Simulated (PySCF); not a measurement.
All values below come from ωB97X-D3(BJ)/def2-TZVP // PBE0-D3(BJ)/def2-SVP (PySCF 2.14.0). Gas-phase values, no solvent. One relaxed conformer stands for a flexible species; it need not be the lowest. Excitations are Tamm–Dancoff values on a coarser integration grid. The basis has no diffuse functions, so Rydberg states are missing or too high.

Reference species (SMILES): `[I][Ga]([I])[I]` (neutral, multiplicity 1).

| Item | Result |
|---|---|
| S1 oscillator strength | 0.000 |
| HOMO–LUMO gap | 9.39 eV |
| S1–T1 gap (TDA) | 0.37 eV |

Changed species: `C[N](C)[Ga]([N](C)C)[N](C)C` (0 of 3 N(CH3)2 replaced by I; the reference has 3 of 3 N(CH3)2 replaced by I).

Question: What does the change do to the S1 oscillator strength, HOMO–LUMO gap and S1–T1 gap (TDA)?

Answer: the S1 oscillator strength hardly moves; the HOMO–LUMO gap goes up by 1.16 eV, to 10.55 eV; the S1–T1 gap (TDA) decreases by 0.08 eV, to 0.29 eV.
